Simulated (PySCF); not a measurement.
Computed vibrations of Hg(CN)2

Hg(CN)2 (singlet). PySCF 2.14.0, RKS B3LYP, Hg def2-SVP with ECP60, C def2-SVP, N def2-SVP; non-relativistic Hamiltonian with scalar-relativistic core potentials where named; density fitting; no spin-orbit coupling. Central differences of gradients.

```xyz
5

Hg    0.0000    0.0000    0.0000
C     0.0000    0.0000    2.0310
N     0.0000    0.0000    3.1925
C     0.0000    0.0000   -2.0310
N     0.0000    0.0000   -3.1925
```

Run from Python with OMP_NUM_THREADS=2. Where DIIS fails, smearing, a level shift and second-order steps follow.
It took 15 s on 2 threads of Arm Neoverse V1, with other jobs on the host.

**Question.** What are the harmonic wavenumbers and infrared intensities?

**Answer.** Modes are labelled in D∞h; negative numbers are unstable modes, those under 60 cm⁻¹ near the noise; a finer grid moves soft modes by up to 10 cm⁻¹.
| cm⁻¹ | km/mol | symmetry |
| --- | --- | --- |
| 76 | 11.1 | πu |
| 76 | 11.1 | πu |
| 246 | 0.0 | πg |
| 246 | 0.0 | πg |
| 361 | 0.8 | πu |
| 361 | 0.8 | πu |
| 425 | 0.0 | σg+ |
| 455 | 51.6 | σu+ |
| 2320 | 29.6 | σu+ |
| 2321 | 0.0 | σg+ |

**Question.** Is this a minimum?

**Answer.** Yes. Ideal gas at 298.15 K and 1 bar: S = 315.3 J/(mol K), Cp = 84.9 J/(mol K), H − H(0 K) = 18.6 kJ/mol (rigid rotor, harmonic modes, spin degeneracy alone).
